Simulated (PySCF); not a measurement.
A computed series M(OH)3

Computed with PySCF 2.14.0, PBE0, def2-SVP on the ligands, density fitting, scalar-relativistic core potentials, no spin-orbit coupling, vacuum. Each member is relaxed from one template within its symmetry. Distances are means of the shortest metal–ligand contacts, charges and spins Mulliken's; removal energies are rigid, with the ligand's formal charge and no counterpoise, so too large; for an anion taken off a cation in vacuum most of it is the attraction of opposite charges, and multiply charged cations can part far more cheaply with an electron moved from ligand to metal. lcecp potentials hold a fixed number of 4f electrons in the core, out of states, spins and gaps.

| metal | basis on the metal | point group | M–OH (Å) | charge on M (e) | dipole (D) | removal of one OH (eV) | strongest infrared band, degenerate modes summed (cm⁻¹) | unstable modes (below −25 cm⁻¹) |
| --- | --- | --- | --- | --- | --- | --- | --- | --- |
| Y | def2-SVP with ECP28 | D3h | 2.027 | 0.97 | 0.01 | 11.36 | 486 | 0 |
| Ce | lcecp-1-SVP with ECP47 | C3v | 2.148 | 1.17 | 1.49 | 10.65 | 360 | 0 |
| Pm | lcecp-1-SVP with ECP50 | C3v | 2.108 | 1.11 | 0.72 | 10.89 | 369 | 0 |
| Gd | lcecp-1-SVP with ECP53 | C3v | 2.071 | 1.10 | 0.27 | 11.11 | 371 | 0 |
| Ho | lcecp-1-SVP with ECP56 | D3h | 2.035 | 1.06 | 0.00 | 11.33 | 377 | 0 |
| Ac | Stuttgart RSC 1997 with ECP60 | C3v | 2.225 | 1.03 | 2.45 | 10.56 | 396 | 0 |

Task: A further member has point group D3h, M–OH (Å) 1.997, charge on M (e) 1.01, dipole (D) 0.02, removal of one OH (eV) 11.61, strongest infrared band, degenerate modes summed (cm⁻¹) 363, unstable modes (below −25 cm⁻¹) 0. Which metal is it?

Result: Lu, lcecp-1-SVP with ECP60. Other answers can fit too; this one was computed.

From Ce to Lu the M–OH distance shrinks by 0.15 Å, the lanthanide contraction, and the energy to remove one OH rises by 0.96 eV.

One start shape was tried for each, so a minimum needn't be the lowest isomer.

Time and hardware: 28 timed runs behind this (inputs of 7 atoms) took 0.4 to 84 s of wall time each (median 21 s), on 2 to 4 threads of various AMD EPYC, Arm Neoverse and Intel Xeon processors. The hosts were shared with other jobs.
